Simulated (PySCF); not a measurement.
Bonds: Ti1-N2, Ti1-N8, Ti1-F14, Ti1-F15, Ti1-F16, Ti1-F17, N2-C3, C3-C4, N8-C9, C9-C10. C4 carries H5, H6, H7; C10 carries H11, H12, H13.

[PySCF 2.14.0 with density-fitted response routines: geometry from PBE0-D3(BJ)/def2-SVP; σ from GIAO-B3LYP/pcSseg-1 (pcSseg-2 on Ti); gas phase; a single conformation; non-relativistic Hamiltonian; one averaged value for each set of equivalent atoms]

Shifts are taken against calculated references (same method and geometry level): $^{13}$C, $^{1}$H vs TMS; TiCl4 for $^{49}$Ti; $^{15}$N vs NH3; CFCl3 for $^{19}$F.

```
               atoms    nucleus  count  δ (ppm)
              C4/C10   $^{13}$C      2        ?
     F14/F15/F16/F17   $^{19}$F      4        ?
               N2/N8   $^{15}$N      2    266.6
               C3/C9   $^{13}$C      2    117.2
H5/H6/H7/H11/H12/H13    $^{1}$H      6     2.08
                 Ti1  $^{49}$Ti      1    -1083
```

Q: Complete the table.

A: 
- C4/C10: 0.5 ppm, carbon bonded to C, 3 H
- F14/F15/F16/F17: 299.7 ppm, fluorine bonded to Ti

Shifts are as computed, not scaled to solution data. Of 1313 compounds with measured shifts, 239 miss one by over three times the rms of a fit or turn the order of signals round; such compounds aren't used in these exercises. Unscaled 19F shifts against computed CFCl3 carry errors that often reach 10 to 50 ppm. Experimental scales use liquid or dissolved standards, which lie at an offset from isolated NH3 (liquid NH3: subtract about 20 ppm). Unscaled 15N shifts of sp2 nitrogen come out 20 to 40 ppm too high even then.

The B3LYP/pcSseg-1 Ti:pcSseg-2 NMR shielding run behind this (17 atoms in its input) took 33 s of wall time on 2 threads of Intel Xeon 6975P-C, with a peak memory of 2.4 GiB. The host was shared, so the time is rough.
